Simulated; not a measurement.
The numbers below are computed, except where a source is named.
The neon ion Ne+, 9 electrons, occupied as [He] 2s2 2p5. Code: a radial shooting solver on a logarithmic mesh with Libxc functionals. Model: non-relativistic Kohn-Sham, TPSS, spin-polarised, spherical densities, point nucleus; open shells are filled with parallel spins first; meta-GGA in the generalised Kohn-Sham scheme.

Local quantities along the radius. ELF = 1/(1 + alpha^2) is the electron localisation function; alpha = (tau - tau_W)/tau_unif compares the Pauli kinetic energy density with that of the uniform gas (summed over spins); s = |grad rho|/(2 (3 pi^2)^(1/3) rho^(4/3)) is the reduced gradient.

| r (bohr) | ELF | alpha | s |
|---|---|---|---|
| 0.005566 | 1.000 | 0.004981 | 0.3925 |
| 0.006853 | 1.000 | 0.005157 | 0.3958 |
| 0.008437 | 1.000 | 0.005383 | 0.3999 |
| 0.01039 | 1.000 | 0.005675 | 0.4050 |
| 0.01269 | 1.000 | 0.006041 | 0.4111 |
| 0.01562 | 1.000 | 0.006543 | 0.4190 |
| 0.01923 | 1.000 | 0.007222 | 0.4288 |
| 0.02368 | 1.000 | 0.008160 | 0.4412 |
| 0.02916 | 1.000 | 0.009490 | 0.4569 |
| 0.0359 | 1.000 | 0.01144 | 0.4768 |
| 0.0442 | 1.000 | 0.01441 | 0.5023 |
| 0.05441 | 1.000 | 0.01918 | 0.5353 |
| 0.06646 | 0.999 | 0.02691 | 0.5765 |
| 0.08183 | 0.998 | 0.04146 | 0.6324 |
| 0.1007 | 0.995 | 0.07046 | 0.7060 |
| 0.124 | 0.982 | 0.1341 | 0.8017 |
| 0.1527 | 0.924 | 0.2870 | 0.9180 |
| 0.188 | 0.690 | 0.6699 | 1.028 |
| 0.2315 | 0.309 | 1.494 | 1.033 |
| 0.285 | 0.153 | 2.353 | 0.7895 |
| 0.3482 | 0.199 | 2.009 | 0.4489 |
| 0.4286 | 0.449 | 1.108 | 0.3049 |
| 0.5278 | 0.717 | 0.6277 | 0.3527 |
| 0.6498 | 0.831 | 0.4515 | 0.4694 |
| 0.8 | 0.861 | 0.4026 | 0.6139 |
| 0.985 | 0.847 | 0.4255 | 0.8058 |
| 1.213 | 0.783 | 0.5266 | 1.094 |
| 1.493 | 0.629 | 0.7673 | 1.562 |
| 1.824 | 0.376 | 1.289 | 2.307 |
| 2.245 | 0.130 | 2.585 | 3.705 |
| 2.765 | 0.026 | 6.170 | 6.609 |
| 3.404 | 0.003 | 18.28 | 13.42 |

On this mesh the ELF has minima near r = 0.29 bohr, which separate the shells, and maxima near 0.80 (0.86).

Time and hardware: the calculation behind this took 0.11 s of wall time on one thread of Arm Neoverse V2. The host was shared with other jobs.
